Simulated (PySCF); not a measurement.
AlI3, singlet, at a GFN2-xTB geometry (such geometries of metal compounds can be far from the true shape) (core potentials on I). Base run: DF-PBE/def2-SVP (PySCF).

PySCF was given this input:
```python
from pyscf import gto, scf, dft

mol = gto.Mole()
mol.atom = '''
    Al   -0.00000000   -0.00000000   -0.00000000
    I    -2.05711704   -1.44131268   -0.05276184
    I     0.00659413    2.22306763   -1.17039456
    I     2.05052292   -0.78175495    1.22315640
'''
mol.basis = 'def2-svp'
mol.ecp = {'I': 'def2-svp'}
mol.verbose = 4
mol.build()

mf = dft.RKS(mol)
mf.xc = 'pbe'
mf = mf.density_fit(auxbasis='def2-universal-jkfit')
mf.kernel()
```

The base run was repeated with changes; each row names its change, and settings that it needs were set with it.

```tsv
change	ΔE vs base (eV)	<S^2>	SCF cycles	outcome
base	0.00	0.000	10	converged
charge = -1; multiplicity = 2	-0.76	0.754	11	converged
reference = unrestricted	0.00	0.000	10	converged
charge = 0; multiplicity = 3; reference = restricted open-shell	-	-	32	not converged
charge = 1; multiplicity = 4; reference = restricted open-shell	-	-	50	not converged
charge = 1; multiplicity = 4	-	-	50	not converged
charge = 1; multiplicity = 2	8.96	0.751	17	converged
charge = 2; multiplicity = 1	-	-	50	not converged
charge = 1; multiplicity = 2; reference = restricted open-shell	8.97	0.750	24	converged
charge = 0; multiplicity = 5	-	-	50	not converged
charge = -1; multiplicity = 2; reference = restricted open-shell	(withheld)	0.750	12	converged
charge = 0; multiplicity = 3	-	-	18	not converged
```

Some entries are withheld; supply them.


- charge = -1; multiplicity = 2; reference = restricted open-shell, ΔE vs base (eV): -0.74

Open shells are given as the SCF converged; they aren't shown to be the lowest states, and a large step between rows can be another state.

All states are at the same geometry, so the differences are vertical. Another spin state of an ion may lie lower. Anions depend strongly on diffuse functions, and one that lies above the neutral species isn't bound at this level. A row whose <S^2> is well above S(S+1) is a mixture of spin states.
